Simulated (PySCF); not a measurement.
# 29Si chemical shifts

Theoretical values (PySCF 2.14.0 with density-fitted response routines): structure optimised with GFN2-xTB, NMR shieldings at PBE0/pcSseg-1/GIAO. In vacuum, no relativistic terms, averaged over atoms made equivalent by symmetry, fast rotation or ring inversion, one computed conformer.

Shieldings were converted by a linear fit to measured shifts: 29Si: δ = 279.94 − 0.822σ (rms 8.9 ppm, 72 shifts, 25.8 ppm with the 6 outliers that the fit left out vs TMS, solution or neat liquid). Occasional misses reach two or three times the rms, and more in compound classes unlike the fitted ones.

Question: Give the 29Si shifts of `[SiH3][Si]1([SiH3])CC[SiH2]1`, `C[C@H]1[SiH2][Si@@H]([SiH3])[SiH2]1`, `[SiH3]O[SiH2]O[SiH2]c1cccs1`, `N#CC[SiH2]C[SiH2]CF`, `CC#C[Si@@H](N)[SiH3]`, `COCC[Si]([SiH3])([SiH3])CF`, `CC(C)/C([SiH3])=C/S[SiH2]Cl`, `CC#C[Si@@H](F)[SiH2]P`.

Answer: 
| compound | environment | δ (ppm) |
| --- | --- | --- |
| [SiH3:1][Si:2]1([SiH3:3])[CH2:4][CH2:5][SiH2:6]1 | Si6: silicon bonded to C, Si, 2 H, in a 4-membered ring | -45.4 |
| [SiH3:1][Si:2]1([SiH3:3])[CH2:4][CH2:5][SiH2:6]1 | Si2: silicon bonded to C, 3 Si, in a 4-membered ring | -57.1 |
| [SiH3:1][Si:2]1([SiH3:3])[CH2:4][CH2:5][SiH2:6]1 | Si1/3: silicon bonded to Si, 3 H (×2) | -97.0 |
| [CH3:1][C@H:2]1[SiH2:3][Si@@H:4]([SiH3:5])[SiH2:6]1 | Si3/6: silicon bonded to C, Si, 2 H, in a 4-membered ring (×2) | -43.3 |
| [CH3:1][C@H:2]1[SiH2:3][Si@@H:4]([SiH3:5])[SiH2:6]1 | Si5: silicon bonded to Si, 3 H | -98.9 |
| [CH3:1][C@H:2]1[SiH2:3][Si@@H:4]([SiH3:5])[SiH2:6]1 | Si4: silicon bonded to 3 Si, H, in a 4-membered ring | -101.0 |
| [SiH3:1][O:2][SiH2:3][O:4][SiH2:5][c:6]1[cH:7][cH:8][cH:9][s:10]1 | Si5: silicon bonded to C, O, 2 H | -38.4 |
| [SiH3:1][O:2][SiH2:3][O:4][SiH2:5][c:6]1[cH:7][cH:8][cH:9][s:10]1 | Si1: silicon bonded to O, 3 H | -42.2 |
| [SiH3:1][O:2][SiH2:3][O:4][SiH2:5][c:6]1[cH:7][cH:8][cH:9][s:10]1 | Si3: silicon bonded to 2 O, 2 H | -44.4 |
| [N:1]#[C:2][CH2:3][SiH2:4][CH2:5][SiH2:6][CH2:7][F:8] | Si4: silicon bonded to 2 C, 2 H | -39.3 |
| [N:1]#[C:2][CH2:3][SiH2:4][CH2:5][SiH2:6][CH2:7][F:8] | Si6: silicon bonded to 2 C, 2 H | -45.0 |
| [CH3:1][C:2]#[C:3][Si@@H:4]([NH2:5])[SiH3:6] | Si4: silicon bonded to C, N, Si, H | -54.3 |
| [CH3:1][C:2]#[C:3][Si@@H:4]([NH2:5])[SiH3:6] | Si6: silicon bonded to Si, 3 H | -104.3 |
| [CH3:1][O:2][CH2:3][CH2:4][Si:5]([SiH3:6])([SiH3:7])[CH2:8][F:9] | Si5: silicon bonded to 2 C, 2 Si | -49.7 |
| [CH3:1][O:2][CH2:3][CH2:4][Si:5]([SiH3:6])([SiH3:7])[CH2:8][F:9] | Si6/7: silicon bonded to Si, 3 H (×2) | -97.2 |
| [CH3:1][CH:2]([CH3:3])/[C:4]([SiH3:5])=[CH:6]/[S:7][SiH2:8][Cl:9] | Si8: silicon bonded to Cl, S, 2 H | -11.8 |
| [CH3:1][CH:2]([CH3:3])/[C:4]([SiH3:5])=[CH:6]/[S:7][SiH2:8][Cl:9] | Si5: silicon bonded to C, 3 H | -83.1 |
| [CH3:1][C:2]#[C:3][Si@@H:4]([F:5])[SiH2:6][PH2:7] | Si4: silicon bonded to C, F, Si, H | -13.6 |
| [CH3:1][C:2]#[C:3][Si@@H:4]([F:5])[SiH2:6][PH2:7] | Si6: silicon bonded to P, Si, 2 H | -82.9 |

Timing: 8 timed runs behind this (PBE0/pcSseg-1 NMR shielding; inputs of 15 to 24 atoms) took 20 s to 2.1 min of wall time each (median 83 s), on one thread of various Arm Neoverse and Intel Xeon processors. The hosts were shared, so the times are rough.
